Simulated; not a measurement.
Kinetic energies: the exact non-interacting value of the Kohn-Sham orbitals and orbital-free approximations, as 100 (|E| - |E exact|)/|E exact|, negative where the magnitude is too small. Species: Cn [Rn] 5f14 6d10 7s2; Rg [Rn] 5f14 6d10 7s1. Method: non-relativistic Kohn-Sham, exchange-only PBE, spin-polarised, spherical densities, point nucleus; computed with a radial shooting solver on a logarithmic mesh with Libxc functionals. Every spin shell is full or empty, so the densities are truly spherical. Functionals are evaluated on that one density, not self-consistently.

| functional | Cn | Rg |
|---|---|---|
| exact (hartree) | 40935.6 | 40074.2 |
| Thomas-Fermi | -4.13 | -4.14 |
| von Weizsacker | -68.40 | -68.31 |
| TF + vW | +27.46 | +27.55 |
| TF + vW/9 | -0.62 | -0.62 |
| TF + vW/5 | +2.19 | +2.20 |
| LC94 | +0.04 | +0.04 |
| APBEK | +0.05 | +0.05 |
| revAPBEK | +0.17 | +0.17 |
| Perdew 92 | -0.61 | -0.61 |
| Thakkar | -0.86 | -0.86 |
| Pearson | -0.74 | -0.74 |
| LKT | +14.03 | +14.08 |
| PG1 | +10.90 | +10.94 |
| DePristo-Kress | -0.20 | -0.20 |
| Ernzerhof | -0.45 | -0.45 |

Of two timed runs behind this, the shorter needed 0.33 s of wall time and the longer 0.34 s, on one thread (processor not recorded).
